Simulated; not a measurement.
Consider the substitution at a C–Ge bond: `C=[CH][GeH2][SiH3]` + `[NH2][GeH2][F]` → `C=C[NH][GeH2][F]` + `[SiH3][GeH3]`.

Computed with an electronic-structure code on PBE0-D4/def2-TZVP structures; ΔE is electronic, products minus reactants. CCSD(T)/CBS is the MP2 limit (def2-TZVPP, def2-QZVPP) plus CCSD(T) − MP2 in def2-TZVPP, frozen cores. Functionals use def2-TZVPP. B3LYP here is the variant with VWN-RPA as its local correlation; programs differ in this. For Ge outer-core shells are correlated without core-valence functions, which leaves a few kJ/mol of doubt a bond. Scalar relativity is left out up to krypton. One conformer a species, not always the lowest.

Q: Is it downhill or uphill in electronic energy at CCSD(T)/CBS, and by how much? (Estimate.)

A: the program gave: Uphill: ΔE = +0.31 eV.

Q: What do these levels give: PBE-D4, r2SCAN-D4, B3LYP-D4, ωB97M-V, PBE, B3LYP, HF/def2-TZVPP, CCSD(T)/def2-TZVPP, SCS-MP2/def2-QZVPP, HF/CBS(def2), MP2/CBS(def2), CCSD/CBS(def2)? (Estimate.)

A: the program gave: PBE-D4 0.15, r2SCAN-D4 0.17, B3LYP-D4 0.18, ωB97M-V 0.24, PBE 0.14, B3LYP 0.17, HF/def2-TZVPP 0.23, CCSD(T)/def2-TZVPP 0.30, SCS-MP2/def2-QZVPP 0.31, HF/CBS(def2) 0.21, MP2/CBS(def2) 0.33, CCSD/CBS(def2) 0.31 eV.

Largest T1 diagnostic among the species: 0.012.

In def2-TZVPP, CCSD(T) changes the Hartree–Fock value by +0.07 eV (the triples alone add +0.00 eV) and MP2 changes it by +0.09 eV.

Wall times of runs on species here (7 to 12 atoms): PBE-D4/def2-TZVPP single point (4 runs), 0.8 to 2.8 s each on 2 to 4 threads; CCSD(T)/def2-TZVPP single point (4 runs), 4.3 s to 5.2 min each on 2 to 4 threads, plus one NVIDIA H100 GPU for one of the runs. They ran on various AMD EPYC, Arm Neoverse and Intel Xeon processors (where recorded). Some hosts and some GPUs were shared, so the times are rough. The program was a development build.
